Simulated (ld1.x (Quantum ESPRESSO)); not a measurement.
## Pseudopotential generation for neon (Ne): TM semilocal, PBE, scalar-relativistic.

neon (Ne), norm-conserving Troullier–Martins (semilocal form), made with ld1.x (Quantum ESPRESSO) 7.5 (PBE, scalar-relativistic). Core [He], reference 2s2 2p5 (charge +1). Waves: 2p (bound): rc 1.40 bohr; 2s (bound): rc 0.45 bohr. Local part: the s channel. Core correction: none.

All-electron outer shells of the reference configuration (PBE, scalar-relativistic, ld1.x):

| shell | level (eV) | outermost node (bohr) | outermost maximum (bohr) |
| --- | --- | --- | --- |
| 2s | -55.65 | 0.22 | 0.67 |
| 2p | -32.28 | – | 0.60 |

Problem. Tests: 2s2 2p6; 2s2 2p4; 2s2 2p3; 2s2 2p2; 2s2 2p5.5; 2s1 2p6. Which has the largest error in its energy relative to the reference configuration, and how large is it?

Solution. 2s2 2p2, with +2200 meV (all-electron minus pseudo) on +205.33 eV.

The calculation behind this took 0.7 s (wall time) on one thread (processor not recorded).
